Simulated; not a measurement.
C8H16BeN2⁺, that is BeEt2(NCMe)2 with one electron fewer. The state is a doublet with charge 1. Geometry PBE-D4/def2-SVP; atoms count from 1.

Cartesian coordinates in Å:
```
Be -0.2337 -0.2441 0.3173
C -1.9997 -0.1413 0.8891
C -2.6190 0.9738 0.0685
H -1.9655 0.0619 1.9767
H -2.4472 -1.1377 0.7104
H -3.6909 1.1007 0.3575
H -2.1379 1.9599 0.2343
H -2.6178 0.7684 -1.0220
C 0.2928 -1.6400 1.4266
C 1.7560 -1.8744 1.1032
H -0.3669 -2.4960 1.1874
H 0.1063 -1.3049 2.4649
H 2.1499 -2.7087 1.7336
H 1.9295 -2.1776 0.0500
H 2.3991 -0.9965 1.3199
N 0.6390 1.1968 0.6069
C 1.1947 2.1674 0.9390
C 1.8821 3.3691 1.3547
H 1.6127 4.2118 0.6859
H 2.9792 3.2121 1.3140
H 1.5933 3.6269 2.3941
N -0.0971 -0.6318 -1.3419
C -0.0840 -1.0086 -2.4460
C -0.0707 -1.4788 -3.8128
H 0.9507 -1.3901 -4.2356
H -0.7698 -0.8763 -4.4278
H -0.3849 -2.5419 -3.8477
```

Q: Estimate the Mulliken populations from the PBE0/def2-TZVP orbitals of the program.

A: 
| atom | charge (e) | spin (α − β) |
| --- | --- | --- |
| Be1 | -0.11 | 0.18 |
| C2 | -0.25 | 0.36 |
| C3 | -0.36 | 0.00 |
| H4 | 0.14 | -0.01 |
| H5 | 0.14 | -0.01 |
| H6 | 0.17 | 0.05 |
| H7 | 0.12 | 0.00 |
| H8 | 0.12 | 0.00 |
| C9 | -0.25 | 0.36 |
| C10 | -0.36 | 0.00 |
| H11 | 0.14 | -0.01 |
| H12 | 0.14 | -0.01 |
| H13 | 0.17 | 0.05 |
| H14 | 0.12 | 0.00 |
| H15 | 0.12 | 0.00 |
| N16 | 0.07 | -0.02 |
| C17 | 0.04 | 0.02 |
| C18 | -0.26 | 0.00 |
| H19 | 0.20 | 0.00 |
| H20 | 0.20 | 0.00 |
| H21 | 0.21 | 0.00 |
| N22 | 0.07 | -0.02 |
| C23 | 0.04 | 0.02 |
| C24 | -0.26 | 0.00 |
| H25 | 0.20 | 0.00 |
| H26 | 0.20 | 0.00 |
| H27 | 0.21 | 0.00 |
Mulliken values depend strongly on the basis.

Q: Where does the spin sit?

A: Summed by element: Be 0.18, C 0.77, H 0.09, N -0.03, of 1 unpaired in all. Largest on single atoms: C9 0.36, C2 0.36, Be1 0.18.

Q: And the Mayer bond orders between heavy atoms (over 0.3)?

A: Be1–C2 0.67 (1.86 Å); Be1–C9 0.67 (1.86 Å); Be1–N16 0.80 (1.71 Å); Be1–N22 0.80 (1.71 Å); C2–C3 1.02 (1.52 Å); C9–C10 1.02 (1.52 Å); N16–C17 2.46 (1.17 Å); C17–C18 0.96 (1.45 Å); N22–C23 2.46 (1.17 Å); C23–C24 0.96 (1.45 Å).
